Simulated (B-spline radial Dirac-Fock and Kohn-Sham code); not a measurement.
# Elastic scattering of 30 keV electrons by atomic moscovium

Method: relativistic (Dirac) partial waves in the static field of the Dirac-Fock atom with Furness-McCarthy exchange, without polarisation or absorption potentials. Computed with a radial B-spline solver.

```tsv
θ (°)	dσ/dΩ (a₀²/sr)	Sherman function
0	733	0.000
1	370	0.000
2	130	0.000
3	52.1	0.000
5	12.6	0.000
7	4.61	0.000
10	1.56	0.001
15	0.465	0.008
20	0.189	0.014
25	0.0968	0.007
30	0.0574	-0.016
40	0.0255	-0.077
50	0.0134	-0.068
60	0.00757	0.064
70	0.00449	0.281
80	0.00278	0.459
90	0.00187	0.409
100	0.00149	0.020
110	0.00150	-0.447
120	0.00178	-0.669
130	0.00223	-0.659
140	0.00273	-0.546
150	0.00322	-0.406
160	0.00361	-0.266
170	0.00387	-0.131
180	0.00395	0.000
```

The total elastic cross section is 2.45 a₀², the first transport cross section 0.0545 a₀² and the second, weighted with (3/2) sin²θ, 0.0952 a₀². The mean deflection is ⟨1 − cos θ⟩ = 0.0222, and 0.55 % of the collisions scatter beyond 90°.

On this grid of angles the cross section has a minimum near 100°.

Phase shifts modulo π (rad) for κ = −1 to −5: 1.386, -0.712, 1.256, 0.444, -0.144.
